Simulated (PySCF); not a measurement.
Cl2Pb, charge +1, doublet, geometry from GFN2-xTB (such geometries of metal compounds can be far from the true shape) (a state made from the parent by changing its charge; the spin is typed, not shown lowest) (core potentials on Pb).

PySCF was given this input:
```python
from pyscf import gto, scf, dft

mol = gto.M(
    atom='''
Pb    0.010156   -0.015659    0.634723
Cl    0.889491    1.051078   -1.520427
Cl   -0.938478   -0.975544   -1.541178
''',
    basis='def2-svpd',
    ecp={'Pb': 'def2-svpd'},
    charge=1,
    spin=1,
    verbose=4,
)

mf = dft.UKS(mol)
mf.xc = 'wb97m_v'
mf.grids.atom_grid = (99, 590)
mf.grids.prune = None
mf.kernel()
```

Give the <S^2> at the level WB97M-V/def2-SVPD (PySCF).

0.755

What HOMO energy does WB97M-V/def2-SVPD give?

-16.20 eV

What is the computed total energy (WB97M-V/def2-SVPD)?

-1112.6330 Eh

Predict the Mulliken (on the basis functions themselves) charges in atom order from WB97M-V/def2-SVPD.

Pb1 1.45, Cl2 -0.23, Cl3 -0.23

Give the nuclear repulsion energy at the level WB97M-V/def2-SVPD.

210.6261 Eh

Estimate the number of basis functions that WB97M-V/def2-SVPD returns for this input.

86

These values belong to the state on which the SCF converged, which isn't shown to be the lowest.
